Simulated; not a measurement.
Isolated molecules relaxed with PBE0-D4/def2-TZVP; ΔE leaves out vibrations. CBS: MP2 limit from def2 TZ/QZ plus the TZ coupled-cluster correction, frozen cores. Functionals use def2-TZVPP. One conformer a species, not always the lowest.

Consider the isomerisation: `CC/C=[CH]/[AlH2]` → `C=[CH][Al]([CH3])[CH3]`.

Question: Is it downhill or uphill in electronic energy at CCSD(T)/CBS, and by how much? (Estimate.)

Answer: the program gave: Downhill: ΔE = -73.0 kJ/mol.

Question: What do these levels give: PBE-D4, r2SCAN-D4, PBE0-D4, PBE, r2SCAN, CCSD/CBS(def2)? (An estimate is asked.)

Answer: the program gave: PBE-D4 -72.0, r2SCAN-D4 -76.7, PBE0-D4 -69.8, PBE -73.1, r2SCAN -76.9, CCSD/CBS(def2) -71.9 kJ/mol.

Largest T1 diagnostic among the species: 0.010.

In def2-TZVPP, CCSD(T) changes the Hartree–Fock value by −13.4 kJ/mol (the triples alone add −1.0 kJ/mol) and MP2 changes it by −14.5 kJ/mol.

Wall-clock times of runs on species here: CCSD(T)/def2-TZVPP single point (2 runs), 2.8 to 3.8 min each. They ran on 4 threads of Arm Neoverse V1 or Arm Neoverse V2. Shared hosts; development build.
